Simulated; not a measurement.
Results of a calculation; reference values are marked as such.
Problem. The curium ion Cm9+, configuration [Hg] 5f5 6p2 (the NIST ground configuration). Code: a radial shooting solver on a logarithmic mesh with Libxc functionals. Model: Dirac Kohn-Sham, PBE, spin-unpolarised, spherical densities, finite nucleus; open shells fill j = l - 1/2 first; Fermi nuclear charge, rms radius 5.8153 fm. Some entries of the table are withheld. Estimate them.

orbital  occ.  eigenvalue (hartree)  r(max) (bohr)
1s1/2       2             -4721.892       0.007512
2s1/2       2             -900.3392        0.04546
2p1/2       2             -870.7372        0.03201
2p3/2       4             -696.5779        0.04148
3s1/2       2             -233.9412         0.1286
3p1/2       2             -220.1898         0.1186
3p3/2       4             -179.6133         0.1373
3d3/2       4             -157.7408         0.1053
3d5/2       6             -149.7112         0.1102
4s1/2       2             -64.59403         0.2855
4p1/2       2             -58.26326            (1)
4p3/2       4             -47.45257            (2)
4d3/2       4             -37.36459         0.3037
4d5/2       6             -35.40471         0.3138
4f5/2       6             -22.12479         0.2642
4f7/2       8             -21.59528         0.2685
5s1/2       2             -18.23438         0.5862
5p1/2       2             -15.68198         0.6000
5p3/2       4             -12.97202         0.6720
5d3/2       4              -9.19686         0.7165
5d5/2       6              -8.78465         0.7392
6s1/2       2              -6.25262          1.197
6p1/2       2                   (3)          1.275
6p3/2       0                   (4)          1.423
5f5/2       5              -4.61670         0.8771
5f7/2       0              -4.54974         0.8911
6d3/2       0              -3.60682          1.656
6d5/2       0              -3.52130          1.702
7s1/2       0              -3.11231          2.297

Solution. 
(1) 4p1/2 r(max) (bohr): 0.2809
(2) 4p3/2 r(max) (bohr): 0.3167
(3) 6p1/2 eigenvalue (hartree): -5.39379
(4) 6p3/2 eigenvalue (hartree): -4.78182

Timing: the run behind this took 0.24 s of wall time on one thread (processor not recorded).
